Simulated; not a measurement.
Reactions of C₂H₈FNSi (`FCNC[SiH3]`).

Gas-phase electronic energies from the program, PBE0-D4/def2-TZVP geometries. CBS: MP2 limit from def2 TZ/QZ plus the TZ coupled-cluster correction, frozen cores. This one scheme is used for every species. Functionals use def2-TZVPP. B3LYP here is the variant with VWN-RPA as its local correlation; programs differ in this. For Se outer-core shells are correlated without core-valence functions, which leaves a few kJ/mol of doubt a bond. Scalar relativity is left out up to krypton. One conformer a species, not always the lowest.

| reaction | B3LYP-D4 (eV) | r2SCAN-D4 (eV) | ωB97M-V (eV) |
| --- | --- | --- | --- |
| `FCNC[SiH3]` → `N[SiH2]CCF` | -1.25 | -1.29 | -1.30 |
| `FCNC[SiH3]` + `NCF` → `FCN[SiH3]` + `CNCF` | -0.57 | -0.54 | -0.55 |
| `FCNC[SiH3]` → `[CH]F` + `NC[SiH3]` | 3.98 | 4.21 | 3.96 |
| `FCNC[SiH3]` + `NC[SeH]` → `NC[Se][SiH3]` + `CNCF` | -0.87 | -0.89 | -0.86 |
| `FCNC[SiH3]` + `COBS` → `[SiH3]OBS` + `CCNCF` | -1.53 | -1.52 | -1.52 |
| `FCNC[SiH3]` + `CO[SiH2]CF` → `CO[SiH2]C[SiH3]` + `FCNCF` | -0.78 | -0.86 | -0.82 |
| `FCNC[SiH3]` → `NCC[SiH2]F` | -2.15 | -2.19 | -2.21 |
| `FCNC[SiH3]` → `CN[SiH](C)F` | -3.41 | -3.45 | -3.45 |
| `FCNC[SiH3]` → `C[SiH2]NCF` | -1.33 | -1.36 | -1.35 |
| `FCNC[SiH3]` → `CC(F)[SiH2]N` | -1.12 | -1.14 | -1.15 |

(1) Give the CCSD(T)/CBS values in the same order. (An estimate is asked.)

Largest T1 diagnostic: 0.018, for `[CH]F`.

Results:

(1) The calculation gave: -1.33, -0.56, 3.96, -0.88, -1.59, -0.81, -2.31, -3.53, -1.35, -1.18 eV.

Wall-clock times of runs on species here (3 to 15 atoms): PBE0-D4/def2-TZVPP single point (19 runs), 0.71 to 4.3 s each on 2 to 4 threads, plus one NVIDIA H100 GPU for one of the runs; CCSD(T)/def2-TZVPP single point (19 runs), 1.8 s to 5.2 min each on 2 to 4 threads, plus one NVIDIA H100 GPU for one of the runs. They ran on various AMD EPYC and Arm Neoverse processors (where recorded). Some hosts and some GPUs were shared with other jobs. The program was a development build.
